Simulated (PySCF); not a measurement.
A survey of 29Si NMR shifts

Single conformer, averaged over atoms made equivalent by symmetry, fast rotation or ring inversion, non-relativistic, no solvent. GIAO PBE0/pcSseg-1 shieldings; geometry from GFN2-xTB; PySCF 2.14.0 with density-fitted response routines.

Shieldings were converted by a linear fit to measured shifts: 29Si (scatter 8.9 ppm rms, 25.8 ppm with the 6 outliers that the fit left out vs TMS, solution or neat liquid). Occasional misses reach two or three times the rms, and more in compound classes unlike the fitted ones.

Task: Give the 29Si shifts of `[SiH3]COC1C[SiH2]C1`, `CC(=O)CC([SiH3])[SiH3]`, `C[SiH2][SiH2]CCC=O`, `C[SiH2]C[C@@H]([SiH3])C=O`, `CC(=O)C#C[C@@H]1[SiH2][C@H]1[SiH2]Cl`, `C=C[Si@H](Cl)[SiH2]c1ccco1`, `COC(=O)C#C[Si@@H]([SiH3])P`, `C=N[SiH2]N([SiH3])[SiH2]C`, `C=N[Si@H](F)N[SiH2]CF`, `C[SiH](C)[SiH2]CC=O`.

Result: 
| compound | environment | δ (ppm) |
| --- | --- | --- |
| [SiH3:1][CH2:2][O:3][CH:4]1[CH2:5][SiH2:6][CH2:7]1 | Si6: silicon bonded to 2 C, 2 H, in a 4-membered ring | -55.4 |
| [SiH3:1][CH2:2][O:3][CH:4]1[CH2:5][SiH2:6][CH2:7]1 | Si1: silicon bonded to C, 3 H | -67.4 |
| CC(=O)CC([SiH3])[SiH3] | silicon bonded to C, 3 H (×2) | -62.8 |
| [CH3:1][SiH2:2][SiH2:3][CH2:4][CH2:5][CH:6]=[O:7] | Si3: silicon bonded to C, Si, 2 H | -65.1 |
| [CH3:1][SiH2:2][SiH2:3][CH2:4][CH2:5][CH:6]=[O:7] | Si2: silicon bonded to C, Si, 2 H | -72.2 |
| [CH3:1][SiH2:2][CH2:3][C@@H:4]([SiH3:5])[CH:6]=[O:7] | Si2: silicon bonded to 2 C, 2 H | -39.0 |
| [CH3:1][SiH2:2][CH2:3][C@@H:4]([SiH3:5])[CH:6]=[O:7] | Si5: silicon bonded to C, 3 H | -55.2 |
| [CH3:1][C:2](=[O:3])[C:4]#[C:5][C@@H:6]1[SiH2:7][C@H:8]1[SiH2:9][Cl:10] | Si9: silicon bonded to C, Cl, 2 H | -20.1 |
| [CH3:1][C:2](=[O:3])[C:4]#[C:5][C@@H:6]1[SiH2:7][C@H:8]1[SiH2:9][Cl:10] | Si7: silicon bonded to 2 C, 2 H, in a 3-membered ring | -110.9 |
| [CH2:1]=[CH:2][Si@H:3]([Cl:4])[SiH2:5][c:6]1[cH:7][cH:8][cH:9][o:10]1 | Si3: silicon bonded to C, Cl, Si, H | -16.0 |
| [CH2:1]=[CH:2][Si@H:3]([Cl:4])[SiH2:5][c:6]1[cH:7][cH:8][cH:9][o:10]1 | Si5: silicon bonded to C, Si, 2 H | -82.3 |
| [CH3:1][O:2][C:3](=[O:4])[C:5]#[C:6][Si@@H:7]([SiH3:8])[PH2:9] | Si7: silicon bonded to C, P, Si, H | -70.7 |
| [CH3:1][O:2][C:3](=[O:4])[C:5]#[C:6][Si@@H:7]([SiH3:8])[PH2:9] | Si8: silicon bonded to Si, 3 H | -92.5 |
| [CH2:1]=[N:2][SiH2:3][N:4]([SiH3:5])[SiH2:6][CH3:7] | Si6: silicon bonded to C, N, 2 H | -19.5 |
| [CH2:1]=[N:2][SiH2:3][N:4]([SiH3:5])[SiH2:6][CH3:7] | Si3: silicon bonded to 2 N, 2 H | -31.1 |
| [CH2:1]=[N:2][SiH2:3][N:4]([SiH3:5])[SiH2:6][CH3:7] | Si5: silicon bonded to N, 3 H | -48.4 |
| [CH2:1]=[N:2][Si@H:3]([F:4])[NH:5][SiH2:6][CH2:7][F:8] | Si3: silicon bonded to F, 2 N, H | -36.5 |
| [CH2:1]=[N:2][Si@H:3]([F:4])[NH:5][SiH2:6][CH2:7][F:8] | Si6: silicon bonded to C, N, 2 H | -38.2 |
| [CH3:1][SiH:2]([CH3:3])[SiH2:4][CH2:5][CH:6]=[O:7] | Si2: silicon bonded to 2 C, Si, H | -42.1 |
| [CH3:1][SiH:2]([CH3:3])[SiH2:4][CH2:5][CH:6]=[O:7] | Si4: silicon bonded to C, Si, 2 H | -70.6 |

Time and hardware: 10 timed runs behind this (PBE0/pcSseg-1 NMR shielding; inputs of 16 to 19 atoms) took 43 s to 2.1 min of wall time each (median 66 s), on one thread of various Arm Neoverse and Intel Xeon processors. The hosts were shared, so the times are rough.
